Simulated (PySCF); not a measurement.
## Electron correlation in Am(3+) (americium, charge +3)

[Rn] 5f6, high-spin 7F determinant. All numbers are calculated (PySCF 2.14, the spin-free X2C one-electron Hamiltonian (Gaussian nucleus), in cc-pVDZ-X2C (9s8p6d4f1g, 100 functions)). Frozen: [Xe] 4f14 5d10; 14 electrons correlated.

MP2 pair energies summed by pair of shells (mhartree):

```
 pair   energy  share (%)
5f-6p  -149.53       40.8
6p-6p  -100.14       27.3
5f-5f   -63.81       17.4
6s-6p   -25.78        7.0
5f-6s   -22.97        6.3
6s-6s    -4.07        1.1
```

Total MP2 correlation energy: -366.29 mhartree.

Same-spin part -159.66 and opposite-spin part -206.63 mhartree; SCS-MP2 scales them by 1/3 and 6/5 to -301.18 mhartree.
